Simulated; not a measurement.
Nudged elastic band run: BClH₆N₂

Input:

```yaml
crystal:
  periodic: [false, false, false]
  atoms:
    - { symbol: B, position_ang: [-0.232137, -0.531645, -0.184877] }
    - { symbol: H, position_ang: [-0.237428, -1.406552, 0.630215] }
    - { symbol: "N", position_ang: [0.936364, 0.319998, -0.270073] }
    - { symbol: H, position_ang: [1.807873, -0.051312, 0.089767] }
    - { symbol: H, position_ang: [1.100055, 0.863142, -1.112473] }
    - { symbol: "N", position_ang: [-1.362521, -0.328212, -0.990521] }
    - { symbol: H, position_ang: [-2.204367, -0.86967, -0.866219] }
    - { symbol: H, position_ang: [-1.462927, 0.419386, -1.664246] }
    - { symbol: Cl, position_ang: [0.576745, 2.785582, 1.657747] }
    - { symbol: H, position_ang: [0.692542, 1.700283, 0.880382] }
basis:
  gaussian: { orbitals: "6-31G*" }
hamiltonian:
  xc: b3lyp
neb:
  order_check: false
  images: 5
  f_tol: 0.03
  max_iterations: 60
  final_atoms:
    - { symbol: B, position_ang: [-0.09329735, 0.70123979, -0.7956456] }
    - { symbol: H, position_ang: [0.10650435, -0.39684815, 3.47619625] }
    - { symbol: "N", position_ang: [1.19778324, 0.27764582, -1.17088388] }
    - { symbol: H, position_ang: [1.37367811, -0.50502127, -1.78452923] }
    - { symbol: H, position_ang: [2.03014924, 0.73509982, -0.83284918] }
    - { symbol: "N", position_ang: [-1.29750119, 0.10579155, -1.22321317] }
    - { symbol: H, position_ang: [-1.33913279, -0.69170218, -1.84156623] }
    - { symbol: H, position_ang: [-2.19792289, 0.44356122, -0.92085185] }
    - { symbol: Cl, position_ang: [-0.21453774, 2.12097264, 0.32704648] }
    - { symbol: H, position_ang: [0.04847603, 0.11026076, 2.93599841] }
  initial_path:
    images:
      - { positions_ang: [[-0.232137, -0.531645, -0.184877], [-0.237428, -1.406552, 0.630215], [0.936364, 0.319998, -0.270073], [1.807873, -0.051312, 0.089767], [1.100055, 0.863142, -1.112473], [-1.362521, -0.328212, -0.990521], [-2.204367, -0.86967, -0.866219], [-1.462927, 0.419386, -1.664246], [0.576745, 2.785582, 1.657747], [0.692542, 1.700283, 0.880382]] }
      - { positions_ang: [[-0.15356299, -0.35645951, -0.12687286], [-0.17374338, -0.96135369, 0.9291291], [1.08077274, 0.23631845, -0.42652175], [1.82995568, -0.30831507, -0.2777491], [1.33312689, 0.91261609, -1.06307975], [-1.34572621, -0.22409023, -0.93705323], [-2.12177939, -0.865246, -0.84006967], [-1.4977823, 0.55226734, -1.5870737], [0.26602682, 2.51897731, 1.35301736], [0.39691113, 1.39628531, 1.1459756]] }
      - { positions_ang: [[-0.07498899, -0.18127403, -0.06886873], [-0.11005875, -0.51615537, 1.2280432], [1.22518148, 0.1526389, -0.5829705], [1.85203836, -0.56531815, -0.64526519], [1.56619877, 0.96209017, -1.0136865], [-1.32893142, -0.11996846, -0.88358545], [-2.03919177, -0.86082199, -0.81392034], [-1.53263759, 0.68514869, -1.5099014], [-0.04469135, 2.25237262, 1.04828773], [0.10128026, 1.09228762, 1.41156919]] }
      - { positions_ang: [[0.00358502, -0.00608854, -0.01086459], [-0.04637413, -0.07095706, 1.52695729], [1.36959022, 0.06895935, -0.73941925], [1.87412104, -0.82232122, -1.01278129], [1.79927066, 1.01156426, -0.96429325], [-1.31213663, -0.01584669, -0.83011768], [-1.95660416, -0.85639799, -0.78777101], [-1.56749289, 0.81803003, -1.4327291], [-0.35540953, 1.98576793, 0.74355809], [-0.19435061, 0.78828994, 1.67716279]] }
      - { positions_ang: [[-0.0287091, 0.22968757, -0.27245826], [0.00458536, -0.17958742, 2.17670361], [1.31232123, 0.13852151, -0.8832408], [1.70730673, -0.71655457, -1.2700306], [1.87623019, 0.91940945, -0.92047856], [-1.30725815, 0.02469939, -0.96114951], [-1.75078037, -0.80149938, -1.13903608], [-1.77763622, 0.69320709, -1.26210335], [-0.30845227, 2.03083616, 0.60472089], [-0.11340839, 0.56228021, 2.09677466]] }
      - { positions_ang: [[-0.06100322, 0.46546368, -0.53405193], [0.05554486, -0.28821779, 2.82644993], [1.25505223, 0.20808367, -1.02706234], [1.54049242, -0.61078792, -1.52727992], [1.95318971, 0.82725464, -0.87666387], [-1.30237967, 0.06524547, -1.09218134], [-1.54495658, -0.74660078, -1.49030116], [-1.98777955, 0.56838416, -1.0914776], [-0.26149501, 2.0759044, 0.46588368], [-0.03246618, 0.33627049, 2.51638654]] }
      - { positions_ang: [[-0.09329735, 0.70123979, -0.7956456], [0.10650435, -0.39684815, 3.47619625], [1.19778324, 0.27764582, -1.17088388], [1.37367811, -0.50502127, -1.78452923], [2.03014924, 0.73509982, -0.83284918], [-1.29750119, 0.10579155, -1.22321317], [-1.33913279, -0.69170218, -1.84156623], [-2.19792289, 0.44356122, -0.92085185], [-0.21453774, 2.12097264, 0.32704648], [0.04847603, 0.11026076, 2.93599841]] }
```

Run as:

```bash
$ dft run input.yaml --threads 1 --pin off --max-ram 2048MiB --backend cpu --events-out ev --progress --plain --runs-dir out
```

Output, in part (warnings, iteration lines):

```
NEB end point (image 0): max|allowed force component| = 1.712e-2 eV/Å (the criterion of neb.relax_end_points is 1.000e-2)
NEB end point (image 6): max|allowed force component| = 2.286e-2 eV/Å (the criterion of neb.relax_end_points is 1.000e-2)
NEB iter   1: max|band force component| = 1.048e1 eV/Å  barrier→ = 4.6740 eV  barrier← = 5.1170 eV  Δτ_max = 0.2000 Å  (178 SCF iters)
NEB iter   2: max|band force component| = 2.761e0 eV/Å  barrier→ = 3.0600 eV  barrier← = 3.5030 eV  Δτ_max = 0.2000 Å  (143 SCF iters)
NEB iter   3: max|band force component| = 1.312e0 eV/Å  barrier→ = 2.4757 eV  barrier← = 2.9187 eV  Δτ_max = 0.2000 Å  (140 SCF iters)
NEB iter   4: max|band force component| = 1.101e0 eV/Å  barrier→ = 2.1846 eV  barrier← = 2.6276 eV  Δτ_max = 0.2000 Å  (138 SCF iters)
NEB iter   5: max|band force component| = 8.717e-1 eV/Å  barrier→ = 1.8667 eV  barrier← = 2.3097 eV  Δτ_max = 0.2000 Å  (129 SCF iters)
NEB iter   6: max|band force component| = 2.061e0 eV/Å  barrier→ = 1.5269 eV  barrier← = 1.9699 eV  Δτ_max = 0.0997 Å  (134 SCF iters)
NEB iter   7: max|band force component| = 1.471e0 eV/Å  barrier→ = 1.2689 eV  barrier← = 1.7119 eV  Δτ_max = 0.1006 Å  (131 SCF iters)
NEB iter   8: max|band force component| = 1.561e0 eV/Å  barrier→ = 1.2390 eV  barrier← = 1.6820 eV  Δτ_max = 0.0495 Å  (140 SCF iters)
NEB iter   9: max|band force component| = 1.032e0 eV/Å  barrier→ = 1.2109 eV  barrier← = 1.6539 eV  Δτ_max = 0.0499 Å  (129 SCF iters)
NEB iter  10: max|band force component| = 4.956e-1 eV/Å  barrier→ = 1.1570 eV  barrier← = 1.6000 eV  CI = image 2  Δτ_max = 0.1005 Å  (128 SCF iters)
NEB iter  11: max|band force component| = 4.636e-1 eV/Å  barrier→ = 1.1612 eV  barrier← = 1.6042 eV  CI = image 2  Δτ_max = 0.0995 Å  (136 SCF iters)
NEB iter  12: max|band force component| = 6.906e-1 eV/Å  barrier→ = 1.1598 eV  barrier← = 1.6028 eV  CI = image 2  Δτ_max = 0.0994 Å  (133 SCF iters)
NEB iter  13: max|band force component| = 7.772e-1 eV/Å  barrier→ = 1.1139 eV  barrier← = 1.5569 eV  CI = image 2  Δτ_max = 0.0989 Å  (132 SCF iters)
NEB iter  14: max|band force component| = 6.918e-1 eV/Å  barrier→ = 1.0584 eV  barrier← = 1.5014 eV  CI = image 2  Δτ_max = 0.1970 Å  (132 SCF iters)
NEB iter  15: max|band force component| = 6.882e-1 eV/Å  barrier→ = 0.9991 eV  barrier← = 1.4421 eV  CI = image 2  Δτ_max = 0.1979 Å  (138 SCF iters)
NEB iter  16: max|band force component| = 5.113e-1 eV/Å  barrier→ = 1.0640 eV  barrier← = 1.5070 eV  CI = image 2  Δτ_max = 0.1976 Å  (133 SCF iters)
NEB iter  17: max|band force component| = 5.112e-1 eV/Å  barrier→ = 1.0861 eV  barrier← = 1.5291 eV  CI = image 2  Δτ_max = 0.1950 Å  (134 SCF iters)
NEB iter  18: max|band force component| = 5.151e-1 eV/Å  barrier→ = 1.0258 eV  barrier← = 1.4688 eV  CI = image 2  Δτ_max = 0.1970 Å  (137 SCF iters)
NEB iter  19: max|band force component| = 9.941e-1 eV/Å  barrier→ = 1.0982 eV  barrier← = 1.5412 eV  CI = image 2  Δτ_max = 0.1968 Å  (135 SCF iters)
NEB iter  20: max|band force component| = 1.411e0 eV/Å  barrier→ = 1.1469 eV  barrier← = 1.5899 eV  CI = image 2  Δτ_max = 0.1918 Å  (138 SCF iters)
NEB iter  21: max|band force component| = 6.865e-1 eV/Å  barrier→ = 0.9618 eV  barrier← = 1.4048 eV  CI = image 2  Δτ_max = 0.1967 Å  (139 SCF iters)
NEB iter  22: max|band force component| = 1.149e0 eV/Å  barrier→ = 0.8823 eV  barrier← = 1.3253 eV  CI = image 2  Δτ_max = 0.1956 Å  (131 SCF iters)
NEB iter  23: max|band force component| = 1.373e0 eV/Å  barrier→ = 0.7698 eV  barrier← = 1.2128 eV  CI = image 2  Δτ_max = 0.1955 Å  (132 SCF iters)
NEB iter  24: max|band force component| = 1.809e0 eV/Å  barrier→ = 0.6494 eV  barrier← = 1.0924 eV  CI = image 2  Δτ_max = 0.2000 Å  (130 SCF iters)
NEB iter  25: max|band force component| = 2.292e0 eV/Å  barrier→ = 0.6734 eV  barrier← = 1.1165 eV  CI = image 1  Δτ_max = 0.1939 Å  (133 SCF iters)
NEB iter  26: max|band force component| = 1.460e0 eV/Å  barrier→ = 0.6701 eV  barrier← = 1.1131 eV  CI = image 1  Δτ_max = 0.2000 Å  (133 SCF iters)
NEB iter  27: max|band force component| = 1.984e0 eV/Å  barrier→ = 0.6220 eV  barrier← = 1.0650 eV  CI = image 2  Δτ_max = 0.0994 Å  (132 SCF iters)
NEB iter  28: max|band force component| = 1.457e0 eV/Å  barrier→ = 0.6002 eV  barrier← = 1.0432 eV  CI = image 1  Δτ_max = 0.2000 Å  (128 SCF iters)
NEB iter  29: max|band force component| = 2.081e0 eV/Å  barrier→ = 0.7213 eV  barrier← = 1.1643 eV  CI = image 1  Δτ_max = 0.0997 Å  (135 SCF iters)
NEB iter  30: max|band force component| = 7.792e-1 eV/Å  barrier→ = 0.6971 eV  barrier← = 1.1401 eV  CI = image 1  Δτ_max = 0.2000 Å  (134 SCF iters)
NEB iter  31: max|band force component| = 6.815e-1 eV/Å  barrier→ = 0.6951 eV  barrier← = 1.1381 eV  CI = image 1  Δτ_max = 0.2000 Å  (132 SCF iters)
NEB iter  32: max|band force component| = 1.486e1 eV/Å  barrier→ = 3.4148 eV  barrier← = 3.8578 eV  CI = image 2  Δτ_max = 0.1002 Å  (133 SCF iters)
NEB iter  33: max|band force component| = 1.254e1 eV/Å  barrier→ = 2.7077 eV  barrier← = 3.1507 eV  CI = image 2  Δτ_max = 0.1989 Å  (133 SCF iters)
NEB iter  34: max|band force component| = 9.108e0 eV/Å  barrier→ = 1.8666 eV  barrier← = 2.3096 eV  CI = image 2  Δτ_max = 0.1987 Å  (131 SCF iters)
NEB iter  35: max|band force component| = 7.131e0 eV/Å  barrier→ = 1.4811 eV  barrier← = 1.9241 eV  CI = image 2  Δτ_max = 0.1981 Å  (134 SCF iters)
NEB iter  36: max|band force component| = 5.796e0 eV/Å  barrier→ = 1.1769 eV  barrier← = 1.6199 eV  CI = image 2  Δτ_max = 0.1993 Å  (133 SCF iters)
NEB iter  37: max|band force component| = 4.928e0 eV/Å  barrier→ = 0.9446 eV  barrier← = 1.3876 eV  CI = image 2  Δτ_max = 0.1988 Å  (126 SCF iters)
NEB iter  38: max|band force component| = 3.723e0 eV/Å  barrier→ = 0.6856 eV  barrier← = 1.1286 eV  CI = image 2  Δτ_max = 0.2000 Å  (133 SCF iters)
NEB iter  39: max|band force component| = 2.539e0 eV/Å  barrier→ = 0.5221 eV  barrier← = 0.9651 eV  CI = image 2  Δτ_max = 0.1964 Å  (126 SCF iters)
NEB iter  40: max|band force component| = 1.459e0 eV/Å  barrier→ = 0.3815 eV  barrier← = 0.8245 eV  CI = image 2  Δτ_max = 0.1968 Å  (125 SCF iters)
NEB iter  41: max|band force component| = 1.169e0 eV/Å  barrier→ = 0.2974 eV  barrier← = 0.7404 eV  CI = image 2  Δτ_max = 0.2000 Å  (133 SCF iters)
NEB iter  42: max|band force component| = 1.084e0 eV/Å  barrier→ = 0.2975 eV  barrier← = 0.7405 eV  CI = image 2  Δτ_max = 0.2000 Å  (133 SCF iters)
NEB iter  43: max|band force component| = 4.982e-1 eV/Å  barrier→ = 0.2557 eV  barrier← = 0.6987 eV  CI = image 2  Δτ_max = 0.2000 Å  (132 SCF iters)
NEB iter  44: max|band force component| = 2.137e-1 eV/Å  barrier→ = 0.2513 eV  barrier← = 0.6943 eV  CI = image 2  Δτ_max = 0.1980 Å  (130 SCF iters)
NEB iter  45: max|band force component| = 7.046e-1 eV/Å  barrier→ = 0.2529 eV  barrier← = 0.6959 eV  CI = image 2  Δτ_max = 0.0998 Å  (131 SCF iters)
NEB iter  46: max|band force component| = 3.022e-1 eV/Å  barrier→ = 0.2419 eV  barrier← = 0.6849 eV  CI = image 2  Δτ_max = 0.1970 Å  (130 SCF iters)
NEB iter  47: max|band force component| = 3.498e-1 eV/Å  barrier→ = 0.2351 eV  barrier← = 0.6781 eV  CI = image 1  Δτ_max = 0.1988 Å  (126 SCF iters)
NEB iter  48: max|band force component| = 7.450e-1 eV/Å  barrier→ = 0.2569 eV  barrier← = 0.6999 eV  CI = image 2  Δτ_max = 0.0998 Å  (125 SCF iters)
NEB iter  49: max|band force component| = 4.182e-1 eV/Å  barrier→ = 0.2355 eV  barrier← = 0.6785 eV  CI = image 1  Δτ_max = 0.1987 Å  (127 SCF iters)
NEB iter  50: max|band force component| = 8.451e-1 eV/Å  barrier→ = 0.3549 eV  barrier← = 0.7979 eV  CI = image 3  Δτ_max = 0.1960 Å  (122 SCF iters)
NEB iter  51: max|band force component| = 7.627e-1 eV/Å  barrier→ = 0.2359 eV  barrier← = 0.6789 eV  CI = image 3  Δτ_max = 0.2000 Å  (128 SCF iters)
NEB iter  52: max|band force component| = 9.764e-1 eV/Å  barrier→ = 0.2404 eV  barrier← = 0.6835 eV  CI = image 1  Δτ_max = 0.1008 Å  (124 SCF iters)
NEB iter  53: max|band force component| = 8.136e-1 eV/Å  barrier→ = 0.2604 eV  barrier← = 0.7034 eV  CI = image 3  Δτ_max = 0.1996 Å  (129 SCF iters)
NEB iter  54: max|band force component| = 9.471e-1 eV/Å  barrier→ = 0.2546 eV  barrier← = 0.6976 eV  CI = image 3  Δτ_max = 0.2000 Å  (124 SCF iters)
NEB iter  55: max|band force component| = 1.298e0 eV/Å  barrier→ = 0.2763 eV  barrier← = 0.7193 eV  CI = image 3  Δτ_max = 0.2000 Å  (125 SCF iters)
NEB iter  56: max|band force component| = 1.401e0 eV/Å  barrier→ = 0.2555 eV  barrier← = 0.6985 eV  CI = image 3  Δτ_max = 0.2000 Å  (128 SCF iters)
NEB iter  57: max|band force component| = 1.698e0 eV/Å  barrier→ = 0.2436 eV  barrier← = 0.6867 eV  CI = image 1  Δτ_max = 0.2000 Å  (130 SCF iters)
NEB iter  58: max|band force component| = 1.395e0 eV/Å  barrier→ = 0.5472 eV  barrier← = 0.9902 eV  CI = image 3  Δτ_max = 0.1990 Å  (131 SCF iters)
NEB iter  59: max|band force component| = 1.651e0 eV/Å  barrier→ = 0.4763 eV  barrier← = 0.9194 eV  CI = image 3  Δτ_max = 0.2000 Å  (122 SCF iters)
NEB iter  60: max|band force component| = 1.837e0 eV/Å  barrier→ = 0.4059 eV  barrier← = 0.8489 eV  CI = image 3  Δτ_max = 0.1990 Å  (127 SCF iters)
Error: NEB band did not converge after 60 iterations: max|band force component| = 1.84e0 eV/Å (threshold 3.0e-2); raise `neb.max_iterations` in a new run, which can start from the last band evaluated (`neb.initial_path`, with `crystal.atoms` and `neb.final_atoms` set to its first and last images), …
```

It did not converge within its limit. The band didn't meet its force threshold, so its energies are provisional: the largest band force was still 1.84 eV/Å, and over the last iterations the top moved between 0.41 and 0.55 eV. Neighbouring images lie up to 3.2 Å apart, so the band is torn or far too coarse. The orbitals stay closed-shell, which can raise the energy where a bond breaks towards radicals; this wasn't checked here.

Final band (atoms are numbered from 1 in the order of the input):

```tsv
image	path coordinate (Å)	energy (kJ/mol)	B1–H2 (Å)	Cl9–H10 (Å)	B1–Cl9 (Å)
0	0.00	0.0	1.20	1.34	3.88
1	3.19	22.7	1.21	1.30	3.93
2	6.38	12.5	1.20	1.33	3.26
3	9.58	39.2	2.84	2.04	1.84
4	12.40	-41.0	3.62	3.02	1.81
5	15.21	-42.2	5.80	4.83	1.81
6	18.04	-42.7	4.42	3.30	1.81
```

Run time: 25 min on 1 thread of Arm Neoverse N1 (shared host), peak memory 0.18 GiB.
